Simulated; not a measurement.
Reaction (redistribution): `O[SiH](O)[SiH](Cl)Cl` + `O[Si@H](Cl)C[Si@H](O)Cl` → `O[SiH](O)C[SiH](O)Cl` + `O[SiH](Cl)[SiH](Cl)Cl`

Isolated molecules relaxed with PBE0-D4/def2-TZVP; ΔE leaves out vibrations. CBS: MP2 limit from def2 TZ/QZ plus the TZ coupled-cluster correction, frozen cores. DFT in def2-TZVPP. One conformer a species, not always the lowest.

`O[SiH](O)[SiH](Cl)Cl`:

Cartesian coordinates in Å:
```
O -0.598 1.364 -1.237
Si 0.495 0.715 -0.203
O 0.512 1.405 1.286
Si -0.122 -1.504 0.242
Cl -2.187 -1.504 0.279
Cl 0.513 -2.724 -1.283
H -1.525 1.171 -1.075
H 1.799 0.870 -0.891
H 0.781 2.322 1.369
H 0.332 -2.115 1.511
```

`O[Si@H](Cl)C[Si@H](O)Cl`:

```xyz
13

O     1.236    1.534   -0.080
Si    0.298    0.807   -1.226
Cl   -1.467    1.840   -1.435
C    -0.019   -0.892   -0.588
Si   -0.735   -0.970    1.139
O    -0.051    0.150    2.105
Cl   -0.361   -2.844    1.900
H     1.513    2.441   -0.220
H     0.963    0.863   -2.548
H    -0.685   -1.425   -1.274
H     0.937   -1.428   -0.582
H    -2.204   -0.821    1.136
H     0.574    0.745    1.672
```

`O[SiH](O)C[SiH](O)Cl`:

Z-matrix (Å, degrees):
```
Si
O 1 1.662
C 1 1.860 2 103.2
O 1 1.634 2 112.4 3 121.5
H 1 1.480 2 109.6 3 -122.3
H 2 0.959 1 117.4 3 179.6
Si 3 1.857 1 113.0 2 47.4
H 3 1.096 1 109.1 2 -72.1
H 3 1.094 1 109.1 2 170.4
H 4 0.963 1 116.2 2 -73.1
O 7 1.627 3 111.0 1 -58.3
Cl 7 2.085 3 106.4 1 62.2
H 7 1.475 3 115.2 1 178.8
H 11 0.968 7 113.0 3 35.8
```

`O[SiH](Cl)[SiH](Cl)Cl`:

```xyz
9

O    -0.333   -0.333    2.024
Si   -0.941   -0.147    0.517
Cl   -1.576   -1.930   -0.279
Si    0.746    0.625   -0.918
Cl    0.190    0.450   -2.877
Cl    2.367   -0.586   -0.535
H     0.468   -0.853    2.121
H    -2.106    0.752    0.649
H     1.186    2.022   -0.701
```

```csv
level,ΔE (kJ/mol),difference from CCSD(T)/CBS
PBE-D4,-17.2,-1.7
ωB97X-V,-14.8,0.7
ωB97M-V,-16.1,-0.6
PBE,-14.4,1.1
r2SCAN,-16.2,-0.7
PBE0,-13.7,1.8
HF/def2-TZVPP,-7.5,8.0
MP2/def2-TZVPP,-15.4,0.1
SCS-MP2/def2-TZVPP,-13.7,1.8
CCSD/def2-TZVPP,-13.3,2.2
CCSD(T)/def2-TZVPP,-14.8,0.7
HF/def2-QZVPP,-7.5,8.0
MP2/def2-QZVPP,-15.8,-0.3
HF/CBS(def2),-7.5,8.0
MP2/CBS(def2),-16.1,-0.6
CCSD/CBS(def2),-14.0,1.5
CCSD(T)/CBS,-15.5,0
```

Largest T1 diagnostic among the species: 0.011.

In def2-TZVPP, CCSD(T) changes the Hartree–Fock value by −7.2 kJ/mol (the triples alone add −1.5 kJ/mol) and MP2 changes it by −7.9 kJ/mol. The D4 term adds −4.7 kJ/mol with B3LYP and −2.5 kJ/mol with PBE0; it sums over pairs of atoms, weighted by their polarisabilities, and B3LYP, whose exchange is more repulsive, gets the larger term.

B3LYP here is the variant with VWN-RPA as its local correlation; programs differ in this.

CCSD(T)/CBS has its own doubt, a few kJ/mol and more with outer-core shells, so smaller differences from it don't rank the levels.

Wall times of runs on species here (9 to 14 atoms): PBE-D4/def2-TZVPP single point (4 runs), 2.1 to 11 s each; PBE0-D4/def2-TZVPP single point (4 runs), 1.9 to 9.5 s each; wB97X-V/def2-TZVPP single point (4 runs), 2.7 to 14 s each; wB97M-V/def2-TZVPP single point (4 runs), 3.4 to 18 s each; CCSD(T)/def2-TZVPP single point (4 runs), 4.1 to 38 s each; PBE0-D4/def2-TZVP relaxation (4 runs), 12 to 84 s each. They ran on one NVIDIA H100 GPU, with 2 threads of AMD EPYC 7R13. The hosts and some GPUs were shared, so the times are rough. The program was a development build.
